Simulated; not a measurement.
Reactions of C₂H₆BFO, SMILES `COB(C)F`.

Gas-phase electronic energies from the program, PBE0-D4/def2-TZVP geometries. CBS: MP2 limit from def2 TZ/QZ plus the TZ coupled-cluster correction, frozen cores. This one scheme is used for every species. Open shells (•) are unrestricted, without spin–orbit coupling. Elements past krypton have def2 core potentials. For As, Ge, Se, Sn outer-core shells are correlated without core-valence functions, which leaves a few kJ/mol of doubt a bond. Scalar relativity is left out up to krypton. One conformer a species, not always the lowest.

| reaction | CCSD/CBS(def2) (kcal/mol) | CCSD(T)/CBS(def2) (kcal/mol) |
| --- | --- | --- |
| `COB(C)F` + silanol → `CB(F)O[SiH3]` + CH₃OH | -1.1 | -0.8 |
| `COB(C)F` + `C[SiH](N)O` → `CN[SiH](C)O` + `CB(O)F` | -5.1 | -5.1 |
| `COB(C)F` → `CBF` + `C=O` | 59.9 | 59.8 |
| `COB(C)F` + `N[AsH][SiH3]` → `COB(N)F` + `C[AsH][SiH3]` | -26.4 | -26.0 |
| `COB(C)F` + ethanol → `CCOB(C)F` + CH₃OH | -1.8 | -1.8 |
| `COB(C)F` → `[CH3]`• + `CB([O])F`• | 93.4 | 96.3 |
| `COB(C)F` + `[BH2][SnH]([Cl])[O]C` → `BB(C)F` + `C[O][SnH]([Cl])[O]C` | 33.5 | 32.9 |
| `COB(C)F` + H₂Se → `COB(C)[SeH]` + H–F | 17.8 | 16.5 |
| `COB(C)F` → `CCOBF` | 7.8 | 7.7 |
| `COB(C)F` + `B[CH2][GeH2][Cl]` → `BB(C)OC` + `F[CH2][GeH2][Cl]` | 75.2 | 75.3 |

Largest T1 diagnostic: 0.018, for `CB([O])F`•.

Wall times of runs on species here (2 to 14 atoms): PBE0-D4/def2-TZVP relaxation (26 runs), 0.76 s to 6.3 min each on 2 to 4 threads, plus one NVIDIA H100 GPU for 3 of the runs; PBE0-D4/def2-TZVP vibrational analysis (19 runs), 1.2 s to 11 min each on 2 to 4 threads. They ran on various AMD EPYC and Arm Neoverse processors (where recorded). Some hosts and some GPUs were shared, and the program was a development build.
